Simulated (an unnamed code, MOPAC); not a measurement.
Reaction (SMILES): [CH]=N (CH2N) → C=[N] (CH2N)

Wanted: isomerisation energy (enthalpy at 298 K), in kcal/mol. [CH]=N is taken as its cis conformer (both H on the same side of the C–N bond), which lies above the trans one. Terms: dispersion terms only where a functional's name holds one; open shells spin-unrestricted; non-relativistic; no spin-orbit coupling; frozen cores in correlated levels; six Cartesian d functions in 6-31G* and its kin unless marked 5d. Ab initio and DFT rows: single points at B3LYP-D3(BJ) geometries (unnamed code), with unscaled harmonic terms from B3LYP/6-31G* at its own minima. Semi-empirical rows: MOPAC heats of formation at their own minima for 298 K. A UHF reference is markedly spin-contaminated in at least one set, which strains HF and MP2.

| species | coefficient | E at MP2/6-31G* (unnamed code), Eh | E at B3LYP/def2-TZVPD (unnamed code), Eh | H(298 K) - E, kcal/mol | heat of formation at PM3 (MOPAC), kcal/mol |
|---|---|---|---|---|---|
| [CH]=N (CH2N) | -1 | -93.65075 | -94.00345 | 18.08 | 52.11 |
| C=[N] (CH2N) | +1 | -93.67028 | -94.02302 | 18.35 | 49.53 |

 1 Eh = 627.5095 kcal/mol.

Problem. Work the quantity out at each level.

Solution. 
- MP2/6-31G*: the sum of coefficient times E is -0.01953 Eh, or -12.26 kcal/mol; the thermal terms add 0.27. Result: -12.0 kcal/mol.
- B3LYP/def2-TZVPD: the sum of coefficient times E is -0.01957 Eh, or -12.28 kcal/mol; the thermal terms add 0.27. Result: -12.0 kcal/mol.
- PM3: the sum of coefficient times heat of formation is -2.58 kcal/mol; it needs no thermal term.
